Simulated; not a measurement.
Consider the ligand exchange at the Si–Te bond: `B[Te][SiH2]N` + `BNC` → `BN(C)[SiH2]N` + `B[TeH]`.

Gas-phase electronic energies from the program, PBE0-D4/def2-TZVP geometries. CCSD(T)/CBS is the MP2 limit (def2-TZVPP, def2-QZVPP) plus CCSD(T) − MP2 in def2-TZVPP, frozen cores. DFT in def2-TZVPP. def2 core potentials past Kr. For Te outer-core shells are correlated without core-valence functions, which leaves a few kJ/mol of doubt a bond. One conformer a species, not always the lowest.

CCSD(T)/CBS gives +11.9 kJ/mol.

Another level gave +11.0 kJ/mol. Which?
A. PBE/def2-TZVPP
B. CCSD/def2-TZVPP
C. PBE0-D4/def2-TZVPP
D. MP2/def2-TZVPP

D. MP2/def2-TZVPP 11.0, PBE0-D4 20.6, CCSD/def2-TZVPP 3.8, PBE 24.8 kJ/mol.

Largest T1 diagnostic among the species: 0.015.

From PBE to PBE0 (25 % exact exchange), in def2-TZVPP and without D4, ΔE moves by −3.5 kJ/mol.

CCSD(T)/CBS has its own doubt, a few kJ/mol and more with outer-core shells, so smaller differences from it don't rank the levels.

Wall times of runs on species here (5 to 14 atoms): PBE0-D4/def2-TZVPP single point (4 runs), 0.85 to 3 s each on 2 to 4 threads; CCSD(T)/def2-QZVPP single point, 7.5 min on 2 threads. They ran on Arm Neoverse V1 or Arm Neoverse V2. The hosts were shared, and the program was a development build.
